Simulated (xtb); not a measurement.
xtb input:

```bash
xtb mol.xyz --gfnff --opt tight --chrg 1 --uhf 0
```
mol.xyz:
```
2

Zn    -0.00000000    -0.00000000    -1.19207630
Br     0.00000000     0.00000000     1.02177969
```

Problem. What final total energy does it print?

Solution. 1.36849 Eh (GFN-FF).
